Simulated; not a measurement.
Reactions of C3H11BSi, SMILES `BC[SiH2]CC`.

Program: an electronic-structure code. Geometries: PBE0-D4/def2-TZVP. ΔE: electronic, gas phase. CCSD(T)/CBS adds triple-zeta CCSD(T) − MP2 to the extrapolated MP2 energy (def2 sets, frozen cores). This one scheme is used for every species. Functionals use def2-TZVPP. Elements past krypton have def2 core potentials. For Br, I, Se outer-core shells are correlated without core-valence functions, which leaves a few kJ/mol of doubt a bond. Scalar relativity is left out up to krypton. One conformer a species, not always the lowest.

| reaction | PBE0-D4 (kJ/mol) | PBE-D4 (kJ/mol) |
| --- | --- | --- |
| `BC[SiH2]CC` + `[SiH3]S` → `BC[SiH2]S[SiH3]` + ethane | -78 | -77 |
| `BC[SiH2]CC` → `CB(C)C[SiH3]` | -71 | -71 |
| `BC[SiH2]CC` + H₂S → `CC[SiH2]CS` + BH₃ | 89 | 91 |
| `BC[SiH2]CC` + silanol → `CC[SiH2]O[SiH3]` + `BC` | -87 | -80 |
| `BC[SiH2]CC` + `FC(Br)I` → `CC[SiH2]I` + `BCC(F)Br` | -116 | -102 |
| `BC[SiH2]CC` + `CC=N` → `BN=CC` + `CC[SiH2]C` | -106 | -114 |
| `BC[SiH2]CC` + H–F → `CC[SiH2]F` + `BC` | -110 | -107 |
| `BC[SiH2]CC` + H–F → `BC[SiH2]CF` + CH₄ | 55 | 48 |
| `BC[SiH2]CC` + `O=C=CS` → `BC=C=O` + `CC[SiH2]CS` | -60 | -61 |
| `BC[SiH2]CC` + H₂Se → `CC[SiH2][SeH]` + `BC` | -51 | -49 |

(1) Give the CCSD(T)/CBS values in the same order. (Best estimate.)

Largest T1 diagnostic: 0.017, for `BC=C=O`.

## Answers

(1) The program gave: -74, -67, 84, -95, -117, -97, -117, 62, -63, -51 kJ/mol.

Wall times of runs on species here: PBE0-D4/def2-TZVP vibrational analysis (18 runs), 1.2 s to 4.9 min each. They ran on 2 to 4 threads of various AMD EPYC, Arm Neoverse and Intel Xeon processors (where recorded), plus one NVIDIA H100 GPU for one of the runs. Some shared hosts and GPUs; development build.
